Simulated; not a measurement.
**Energy profile**

The step: BH₂Br ([BH2][Br]) + CH₄O ([CH3][OH]) → CH₅BO ([BH2][O][CH3]) + HBr; bonds formed: Br2–H5; dative contacts that become bonds: B1–O6; bonds broken: B1–Br2, H5–O6 (atoms numbered as in the saddle structure below).

```
10
angstrom
B -1.1057 0.1706 -0.5727
Br 0.6496 0.1507 -2.4076
H -1.7927 1.0116 -1.0511
H -1.4269 -0.9677 -0.4251
H 0.6252 0.7162 -0.8557
O -0.0155 0.6681 0.2436
C 0.6436 -0.2681 1.1044
H 1.4259 0.2692 1.6375
H -0.0801 -0.6706 1.8119
H 1.0765 -1.0800 0.5148
```

Electronic energies by CCSD(T) at an estimated basis limit (MP2 extrapolated from triple and quadruple zeta, plus CCSD(T) − MP2 in triple zeta), on PBE0-D4/def2-TZVP structures; CH6BBrO, closed shell; no counterpoise correction. Computed with an electronic-structure code (basis: def2-TZVPP and def2-QZVPP); correlated methods freeze the cores. Filled d shells of the heavier atoms are correlated. The def2 sets are not built for correlating such inner shells, so the correlated values are less sure here. Extrapolation: Hartree–Fock as exp(−7.88 √X), correlation as X^−2.97.

Question: Give the profile in kcal/mol, counted from the separated reactants. (To be estimated.)

Answer: Computed:
```json
{"point": "separated: BH2Br (linked as [BH2][Br]; B1, Br2, H3, H4; singlet) + CH4O (linked as [CH3][OH]; H5, O6, C7, H8, H9, H10; singlet)", "kcal/mol": "0.00"}
{"point": "start structure", "kcal/mol": "-20.36"}
{"point": "saddle", "kcal/mol": "-0.34"}
{"point": "end structure", "kcal/mol": "-19.28"}
{"point": "separated: CH5BO (linked as [BH2][O][CH3]; B1, H3, H4, O6, C7, H8, H9, H10; singlet) + HBr (Br2, H5; singlet)", "kcal/mol": "-14.65"}
```

The T1 diagnostic stays at or below 0.014.

The step is the kind of ligand exchange by which a precursor binds to a hydroxyl group, or is hydrolysed, in atomic layer deposition of oxides.

For scale, one of the runs: CCSD(T)/def2-TZVPP, 225 basis functions (an equivalent command: `dft run in.yaml --threads 4`). Time: 110 s of wall clock on 4 CPU threads; the host was shared. Peak host memory: 3.9 GiB.
